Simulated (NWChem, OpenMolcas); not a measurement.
The same job for OpenMolcas

NWChem 7.3.0 runs this on C2H6AlN (SMILES CC#[N+][AlH3-]):

job.nw:
```
start job
memory 1800 mb

geometry units angstroms noautosym nocenter noautoz
 C    -0.999500    1.544300   -1.216600
 C    -0.344500    0.533500   -0.424400
 N     0.175300   -0.267700    0.204000
 Al    1.099600   -1.682300    1.317900
 H    -1.498900    2.258500   -0.560000
 H    -1.738400    1.077100   -1.869700
 H    -0.261100    2.069000   -1.825000
 H     0.538100   -2.991100    0.588600
 H     0.491000   -1.317100    2.752000
 H     2.621300   -1.275300    1.036200
end

basis spherical bse
 C library STO-3G
 N library STO-3G
 Al library STO-3G
 H library STO-3G
end

scf
 thresh 1e-08
 maxiter 80
 noprint "final vectors analysis"
end

task scf gradient
```

```bash
$ nwchem job.nw > job.out
```

The shape is that of a PBE0-D4/def2-TZVP optimisation.

The shape isn't stationary at this level (largest force 2.5 eV/Å).

It gives a total energy of -371.018928 Eh.

Task: How is this level of theory, on these atoms, set up in OpenMolcas 26.06 as an input file of the program's own?

Result: For example:

test.inp:
```
&GATEWAY
  BasLib
  $CurrDir
  Coord
  10
  angstrom
  C       -0.999500       1.544300      -1.216600
  C       -0.344500       0.533500      -0.424400
  N        0.175300      -0.267700       0.204000
  Al       1.099600      -1.682300       1.317900
  H       -1.498900       2.258500      -0.560000
  H       -1.738400       1.077100      -1.869700
  H       -0.261100       2.069000      -1.825000
  H        0.538100      -2.991100       0.588600
  H        0.491000      -1.317100       2.752000
  H        2.621300      -1.275300       1.036200
  Basis
  STO-3G
  Group
  NoSym

&SEWARD

&SCF
  Thresholds
  1e-10 1e-07 1e-07 1e-05
  PrOrbitals
  1 1

&ALASKA
```

```bash
$ export MOLCAS_MEM=1860
$ pymolcas test.inp > test.log
```

(Basis files named in the input come from the Basis Set Exchange and aren't shown.)

Its energy is -371.018928 Eh, the same as the first but for the last digit, at most.

Wall times with 10 atoms in the input: NWChem, 2.1 s on one thread of Intel Xeon at 2.3 GHz. The hosts were shared with other jobs, which can slow a run.
